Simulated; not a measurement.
Computed with an electronic-structure code on PBE0-D4/def2-TZVP structures; ΔE is electronic, products minus reactants. CCSD(T)/CBS adds triple-zeta CCSD(T) − MP2 to the extrapolated MP2 energy (def2 sets, frozen cores). DFT in def2-TZVPP. For Ge outer-core shells are correlated without core-valence functions, which leaves a few kJ/mol of doubt a bond. Scalar relativity is left out up to krypton. Each species was taken in one conformer, which may not be the lowest.

Consider the redistribution: `[OH][Al]([OH])[F]` + `C[CH2][Ge][Cl]` → `C[CH2][Al]([OH])[OH]` + `[F][Ge][Cl]`.

| level | ΔE (kJ/mol) |
| --- | --- |
| LC-ωPBE | 44.2 |
| CCSD(T)/def2-TZVPP | 58.3 |

Q: What does CCSD(T)/CBS give? (Best estimate.)

A: the program gave: +58.9 kJ/mol. The listed levels differ from it by -14.7, -0.6 kJ/mol.

Q: What do rigid-rotor, harmonic-oscillator terms from PBE0-D4/def2-TZVP frequencies (298.15 K, 1 bar) make of the CCSD(T)/CBS value? (Estimate.)

A: Computed: ΔZPE = -0.7 kJ/mol, ΔH = +58.7 kJ/mol, ΔS = 11 J/(mol·K), ΔG = +55.4 kJ/mol. Modes under 50 cm⁻¹ make the entropy rough.

Largest T1 diagnostic among the species: 0.014.

From BLYP to BHLYP (50 % exact exchange), in def2-TZVPP and without D4, ΔE moves by +17.1 kJ/mol. At CCSD(T), def2-SVP lies −7.3 kJ/mol from the extrapolated value and def2-TZVPP −0.6 kJ/mol.

CCSD(T)/CBS has its own doubt, a few kJ/mol and more with outer-core shells, so smaller differences from it don't rank the levels.

Wall times of runs on species here (3 to 12 atoms): PBE0-D4/def2-TZVPP single point (4 runs), 1.8 to 3.2 s each; CCSD(T)/def2-SVP single point (4 runs), 1.7 to 6 s each; PBE0-D4/def2-TZVP relaxation (4 runs), 15 to 63 s each; PBE0-D4/def2-TZVP vibrational analysis (4 runs), 35 s to 2.7 min each. They ran on 2 to 4 threads of Arm Neoverse V1 (where recorded). Some hosts were shared with other jobs. The program was a development build.
